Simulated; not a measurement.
The numbers below are computed, except where a source is named.
Species: Nd32+. Configuration: [Ar] 3d10.

Code: a radial shooting solver on a logarithmic mesh with Libxc functionals. Model: Dirac Kohn-Sham, PBE, spin-unpolarised, spherical densities, point nucleus.

Energy parts (eV):
| part | energy |
|---|---|
| total | -246745.84 |
| kinetic | 266971.54 |
| electron-nucleus | -565754.71 |
| Hartree | 56970.26 |
| exchange-correlation | -4932.94 |

Orbitals (lengths in bohr, moments of r in powers of bohr):
| orbital | occ. | eigenvalue (eV) | <1/r> |
|---|---|---|---|
| 1s1/2 | 2 | -44594.87 | 66.07 |
| 2s1/2 | 2 | -8207.033 | 15.67 |
| 2p1/2 | 2 | -7835.819 | 15.65 |
| 2p3/2 | 4 | -7312.823 | 14.07 |
| 3s1/2 | 2 | -2645.484 | 5.785 |
| 3p1/2 | 2 | -2488.373 | 5.704 |
| 3p3/2 | 4 | -2379.310 | 5.309 |
| 3d3/2 | 4 | -2110.632 | 5.185 |
| 3d5/2 | 6 | -2086.534 | 5.085 |
| 4s1/2 | 0 | -1264.002 | 2.797 |
| 4p1/2 | 0 | -1199.838 | 2.737 |
| 4p3/2 | 0 | -1164.936 | 2.610 |

The highest occupied level is 3d5/2 at -2086.5 eV. Summed over all electrons, <r^2> = 1.340 bohr^2, which gives a Langevin (diamagnetic) susceptibility term of -1.06 x 10^-6 cm^3/mol.

Time and hardware: the calculation behind this took 0.08 s of wall time on one thread (processor not recorded).
